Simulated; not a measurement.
Fr II, configuration [Rn]. Calculated with a radial shooting solver on a logarithmic mesh with Libxc functionals: scalar-relativistic Kohn-Sham, r2SCAN, spin-polarised, spherical densities, finite nucleus; meta-GGA in the generalised Kohn-Sham scheme; Fermi nuclear charge, rms radius 5.6951 fm.

Radial electron density D(r) = 4 pi r^2 rho(r):

| r (bohr) | D(r) (e/bohr) |
|---|---|
| 0.0005753 | 7.548 |
| 0.0006698 | 9.408 |
| 0.0007735 | 11.56 |
| 0.0009005 | 14.31 |
| 0.001048 | 17.65 |
| 0.00122 | 21.68 |
| 0.001409 | 26.21 |
| 0.001641 | 31.83 |
| 0.00191 | 38.40 |
| 0.002206 | 45.53 |
| 0.002568 | 54.02 |
| 0.00299 | 63.42 |
| 0.003481 | 73.55 |
| 0.00402 | 83.55 |
| 0.004679 | 94.09 |
| 0.005448 | 104.0 |
| 0.006291 | 112.2 |
| 0.007324 | 118.9 |
| 0.008527 | 122.8 |
| 0.009926 | 123.5 |
| 0.01146 | 121.5 |
| 0.01335 | 117.2 |
| 0.01554 | 112.3 |
| 0.01794 | 109.3 |
| 0.02089 | 110.3 |
| 0.02432 | 117.3 |
| 0.02831 | 130.2 |
| 0.03269 | 145.6 |
| 0.03806 | 160.3 |
| 0.04431 | 167.9 |
| 0.05117 | 165.1 |
| 0.05957 | 153.1 |
| 0.06935 | 138.8 |
| 0.08074 | 132.1 |
| 0.09324 | 137.6 |
| 0.1085 | 151.4 |
| 0.1264 | 159.9 |
| 0.1459 | 151.9 |
| 0.1699 | 127.6 |
| 0.1978 | 102.5 |
| 0.2303 | 93.52 |
| 0.2659 | 101.3 |
| 0.3096 | 111.1 |
| 0.3604 | 105.7 |
| 0.4162 | 84.99 |
| 0.4845 | 59.08 |
| 0.5641 | 41.61 |
| 0.6567 | 34.57 |
| 0.7584 | 31.73 |
| 0.8829 | 27.12 |
| 1.028 | 20.38 |
| 1.187 | 14.31 |
| 1.382 | 9.999 |
| 1.609 | 7.664 |
| 1.873 | 6.146 |
| 2.163 | 4.730 |
| 2.518 | 3.171 |
| 2.931 | 1.806 |
| 3.385 | 0.8907 |
| 3.941 | 0.3430 |
| 4.588 | 0.1039 |
| 5.341 | 0.02415 |
| 6.168 | 0.004604 |
| 7.181 | 0.0005765 |

D(r) has 4 maxima, at r = 0.00954, 0.0457, 0.127, 0.320 bohr, and minima at 0.0188, 0.0814, 0.228 bohr, inside which lie 1.85, 10.95, 30.11 electrons.

The calculation behind this took 0.34 s of wall time on one thread (processor not recorded).
